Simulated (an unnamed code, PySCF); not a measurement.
Energy difference 2 R1 → P1, each structure at its B3LYP-D3(BJ)/def2-TZVP stationary point, reached from a drawn start (curvature not checked).
R1, Cl2Co (SMILES [Cl][Co][Cl]) (charge 0, multiplicity 4):
| atom | x (Å) | y (Å) | z (Å) |
|---|---|---|---|
| Co | 0.0000 | 0.0000 | -0.0007 |
| Cl | 2.0987 | -0.0037 | 0.0086 |
| Cl | -2.0987 | 0.0036 | -0.0079 |
P1, Cl4Co2 (SMILES [Cl][Co]1<-[Cl][Co]([Cl])<-[Cl]1) (charge 0, multiplicity 7):
```xyz
6

Co     1.597     0.004    -0.007
Co    -1.597    -0.006    -0.001
Cl    -0.005     1.674    -0.021
Cl     0.005    -1.676     0.007
Cl     3.715     0.014     0.004
Cl    -3.715    -0.011     0.018
```

```json
[
 {"level": "HF/def2-SVP", "reaction energy (kJ/mol)": "-171.5", "cost": "-"},
 {"level": "HF/def2-TZVPP", "reaction energy (kJ/mol)": "-129.6", "cost": "-"},
 {"level": "SVWN5/def2-TZVPP", "reaction energy (kJ/mol)": "-201.2", "cost": "×0.6"},
 {"level": "PBE/def2-TZVPP", "reaction energy (kJ/mol)": "-128.9", "cost": "×1"},
 {"level": "PBE-D3(BJ)/def2-TZVPP", "reaction energy (kJ/mol)": "-139.5", "cost": "×1"},
 {"level": "PBE-D4/def2-TZVPP", "reaction energy (kJ/mol)": "-140.6", "cost": "×1"},
 {"level": "BLYP/def2-TZVPP", "reaction energy (kJ/mol)": "-101.4", "cost": "×2"},
 {"level": "BLYP-D3(BJ)/def2-TZVPP", "reaction energy (kJ/mol)": "-126.3", "cost": "×2"},
 {"level": "BLYP-D4/def2-TZVPP", "reaction energy (kJ/mol)": "-125.0", "cost": "×2"},
 {"level": "revPBE/def2-TZVPP", "reaction energy (kJ/mol)": "-107.7", "cost": "×2"},
 {"level": "revPBE-D3(BJ)/def2-TZVPP", "reaction energy (kJ/mol)": "-130.4", "cost": "×2"},
 {"level": "revPBE-D4/def2-TZVPP", "reaction energy (kJ/mol)": "-131.9", "cost": "×2"},
 {"level": "r2SCAN/def2-TZVPP", "reaction energy (kJ/mol)": "-142.4", "cost": "×4"},
 {"level": "r2SCAN-D3(BJ)/def2-TZVPP", "reaction energy (kJ/mol)": "-145.9", "cost": "×4"},
 {"level": "r2SCAN-D4/def2-TZVPP", "reaction energy (kJ/mol)": "-145.4", "cost": "×4"},
 {"level": "B3LYP/def2-TZVPP", "reaction energy (kJ/mol)": "-113.9", "cost": "×1"},
 {"level": "B3LYP-D3(BJ)/def2-TZVPP", "reaction energy (kJ/mol)": "-134.9", "cost": "×1"},
 {"level": "B3LYP-D4/def2-TZVPP", "reaction energy (kJ/mol)": "-132.9", "cost": "×1"},
 {"level": "PBE0/def2-TZVPP", "reaction energy (kJ/mol)": "-137.3", "cost": "×2"},
 {"level": "PBE0-D3(BJ)/def2-TZVPP", "reaction energy (kJ/mol)": "-147.9", "cost": "×2"},
 {"level": "PBE0-D4/def2-TZVPP", "reaction energy (kJ/mol)": "-147.7", "cost": "×2"},
 {"level": "BHLYP/def2-TZVPP", "reaction energy (kJ/mol)": "-136.2", "cost": "×1"},
 {"level": "BHLYP-D3(BJ)/def2-TZVPP", "reaction energy (kJ/mol)": "-154.9", "cost": "×1"},
 {"level": "BHLYP-D4/def2-TZVPP", "reaction energy (kJ/mol)": "-154.1", "cost": "×1"},
 {"level": "CAM-B3LYP/def2-TZVPP", "reaction energy (kJ/mol)": "-129.1", "cost": "×1"},
 {"level": "CAM-B3LYP-D3(BJ)/def2-TZVPP", "reaction energy (kJ/mol)": "-141.0", "cost": "×1"},
 {"level": "CAM-B3LYP-D4/def2-TZVPP", "reaction energy (kJ/mol)": "-140.4", "cost": "×1"},
 {"level": "wB97X-V/def2-TZVPP", "reaction energy (kJ/mol)": "-149.2", "cost": "×3"},
 {"level": "wB97M-V/def2-TZVPP", "reaction energy (kJ/mol)": "-145.6", "cost": "×5"},
 {"level": "B2PLYP/def2-TZVPP", "reaction energy (kJ/mol)": "-129.7", "cost": "×3"},
 {"level": "B2PLYP-D3(BJ)/def2-TZVPP", "reaction energy (kJ/mol)": "-141.2", "cost": "×3"},
 {"level": "B2PLYP-D4/def2-TZVPP", "reaction energy (kJ/mol)": "-138.1", "cost": "×3"},
 {"level": "MP2/def2-SVP", "reaction energy (kJ/mol)": "-198.6", "cost": "-"},
 {"level": "MP2/def2-TZVPP", "reaction energy (kJ/mol)": "-158.0", "cost": "×2"},
 {"level": "MP2/def2-QZVPP", "reaction energy (kJ/mol)": "-159.9", "cost": "×3"},
 {"level": "MP2/CBS(def2-TZVPP, def2-QZVPP)", "reaction energy (kJ/mol)": "-161.6", "cost": "×5"},
 {"level": "SCS-MP2/def2-TZVPP", "reaction energy (kJ/mol)": "-153.6", "cost": "-"},
 {"level": "SCS-MP2/def2-QZVPP", "reaction energy (kJ/mol)": "-155.0", "cost": "-"},
 {"level": "CCSD(T)/def2-SVP", "reaction energy (kJ/mol)": "-198.4", "cost": "×2"},
 {"level": "MP2/CBS(def2-TZVPP, def2-QZVPP) + ΔCCSD(T)/def2-SVP", "reaction energy (kJ/mol)": "-161.4", "cost": "×6"}
]
```

P less R. No zero-point or thermal terms; open shells are unrestricted; no spin–orbit coupling. One arrangement of each flexible species, with no search for the lowest. The spin states of the d-block species are the ones drawn and need not be the lowest.

Cores are frozen in the correlated methods. CBS(a, b) extrapolates the correlation energy as X⁻³ and adds the Hartree–Fock energy of set b.

Programs: unnamed code (Gaussian orbitals); PySCF for the D3/D4 terms. All values are computed, each at the level named.

Costs are rough ratios of core time to PBE/def2-TZVPP (about 6 min over the structures, on one shared machine); a dash marks a level with no comparable run of its own.

The unnamed code is a program for electronic structure.
